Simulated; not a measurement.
Mulliken charges of CH₄BFO₂, SMILES `OB(O)CF` from B3LYP/def2-TZVPP (PBE0-D4/def2-TZVP geometry).

| atom | x (Å) | y (Å) | z (Å) | charge (e) |
| --- | --- | --- | --- | --- |
| O1 | -0.009 | 1.282 | -0.885 | -0.267 |
| B2 | 0.260 | 0.130 | -0.218 | 0.251 |
| O3 | 1.426 | -0.577 | -0.299 | -0.298 |
| C4 | -0.837 | -0.480 | 0.742 | 0.040 |
| F5 | -2.001 | 0.268 | 0.788 | -0.257 |
| H6 | 0.690 | 1.610 | -1.454 | 0.178 |
| H7 | 2.100 | -0.216 | -0.878 | 0.179 |
| H8 | -1.096 | -1.498 | 0.424 | 0.087 |
| H9 | -0.443 | -0.565 | 1.762 | 0.087 |

By hand: the dipole of these point charges (1 e Å = 4.8032 D).

Σ q r = (0.488, -0.157, -0.128) e Å, of length 0.528 e Å = 2.54 D.

How does the dipole of the full density compare? (An estimate is asked.)

The calculation gave: (0.692, 0.011, -0.344) e Å, 3.71 D; the point charges give 0.68 times that, at 21° from its direction.

Point charges leave out the atoms' own dipoles, such as those of lone pairs, and Mulliken's split depends on the basis, so the two needn't agree.

B3LYP here is the variant with VWN-RPA as its local correlation; programs differ in this.

Wall times of runs on this molecule (9 atoms): PBE0-D4/def2-TZVPP single point, 3.3 s; PBE0-D4/def2-TZVP relaxation, 29 s; PBE0-D4/def2-TZVP vibrational analysis, 2.3 min. They ran on 2 threads of Arm Neoverse V1. The hosts were shared, and the program was a development build.
